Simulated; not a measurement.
`[Cl][AlH][GeH3]` + `OC#C[SiH3]` → `[SiH3]C#C[O][GeH3]` + `[AlH2][Cl]`  (cleavage of the Ge–Al bond)

Computed with an electronic-structure code on PBE0-D4/def2-TZVP structures; ΔE is electronic, products minus reactants. CCSD(T)/CBS is the MP2 limit (def2-TZVPP, def2-QZVPP) plus CCSD(T) − MP2 in def2-TZVPP, frozen cores. This one scheme is used for every species. DFT in def2-TZVPP. For Ge outer-core shells are correlated without core-valence functions, which leaves a few kJ/mol of doubt a bond. Scalar relativity is left out up to krypton. One conformer a species, not always the lowest.

Task: Is it downhill or uphill in electronic energy at CCSD(T)/CBS, and by how much? (Estimate.)

Result: Computed: Downhill: ΔE = -2.5 kcal/mol.

Task: What do these levels give: PBE0-D4, ωB97X-V, ωB97M-V, B2PLYP, MP2/def2-QZVPP, CCSD/CBS(def2)? (Estimate.)

Result: Computed: PBE0-D4 0.0, ωB97X-V -3.8, ωB97M-V -3.2, B2PLYP -4.3, MP2/def2-QZVPP -4.9, CCSD/CBS(def2) -2.5 kcal/mol.

Largest T1 diagnostic among the species: 0.013.

In def2-TZVPP, CCSD(T) changes the Hartree–Fock value by +4.0 kcal/mol (the triples alone add +0.0 kcal/mol) and MP2 changes it by +2.3 kcal/mol.

Wall-clock times of runs on species here (4 to 11 atoms): PBE0-D4/def2-TZVPP single point (4 runs), 0.5 to 4.1 s each; PBE0-D4/def2-TZVP vibrational analysis (3 runs), 2.9 to 81 s each. They ran on 2 to 4 threads of Arm Neoverse V1 (where recorded). Some hosts were shared, so the times are rough. The program was a development build.
